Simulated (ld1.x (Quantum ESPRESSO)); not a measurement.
**Building the TM potential for erbium (PBE, fully relativistic).**

The input file (ld1.x (Quantum ESPRESSO) 7.5):

```
&input
   title='Er', zed=68., rel=2, dft='PBE', iswitch=3,
   config='[Xe] 4f12 5d0 6s2 6p0', rel_dist='average',
   nld=7, rlderiv=3.05, eminld=-6.0, emaxld=5.0, deld=0.02
 /
 &inputp
   pseudotype=2, tm=.true., lloc=1,
   nlcc=.false.,
   file_pseudopw='Er.UPF', file_wfcaegen='ae.wfc', file_wfcncgen='nc.wfc', file_beta='beta', file_chi='chi'
 /
4
5S  1  0   2.00   0.00  1.85  1.85  0.0
5D  3  2   0.00   0.00  2.80  2.80  0.0
4F  4  3  12.00   0.00  0.90  0.90  0.0
5P  2  1   6.00   0.00  2.35  2.35  0.0
 &test
   configts(1)='4f12 5s2 5p6 5d0 6s2 6p0'
 /
```

Command:

```bash
ld1.x < Er.in > Er.out
```

Output (shortened: banner, matrices, multipoles, cross overlaps and the repeated all-electron block are left out):

```
[... start of the log left out ...]
      Wfc   5D  rcut= 2.802  Using Troullier-Martins method

      Wfc   5D  rcut= 2.802  Using Troullier-Martins method

      Wfc   4F  rcut= 0.910  Using Troullier-Martins method

      Wfc   4F  rcut= 0.910  Using Troullier-Martins method

     ------------------- End of pseudopotential generation -------------------

 classical turning point too close to mesh           4           3           3
 classical turning point too close to mesh           4           3          -4
     Computing logarithmic derivative in   3.03971

       Warning: n=4, l=3 expected 0 nodes, found 1
       Setting wfc to zero for this iteration
       (This warning will only be printed once per wavefunction)

       Warning: n=1, l=0 expected 0 nodes, found 1
       Setting wfc to zero for this iteration
       (This warning will only be printed once per wavefunction)

       Warning: n=2, l=1 expected 0 nodes, found 1
       Setting wfc to zero for this iteration
       (This warning will only be printed once per wavefunction)

       Warning: n=2, l=0 expected 1 nodes, found 0
       Setting wfc to zero for this iteration
       (This warning will only be printed once per wavefunction)

 %%%%%%%%%%%%%%%%%%%%%%%%%%%%%%%%%%%%%%%%%%%%%%%%%%%%%%%%%%%%%%%%%%%%%%%%%%%%%%
     Error in routine run_pseudo (1):
     Errors in PS-KS equation
 %%%%%%%%%%%%%%%%%%%%%%%%%%%%%%%%%%%%%%%%%%%%%%%%%%%%%%%%%%%%%%%%%%%%%%%%%%%%%%

     stopping ...
```

The run stopped because the pseudo-atom solver did not find the valence states with the expected number of nodes, which is the usual sign of a ghost state.

The run took about 1.1 s on one core of a shared server CPU.
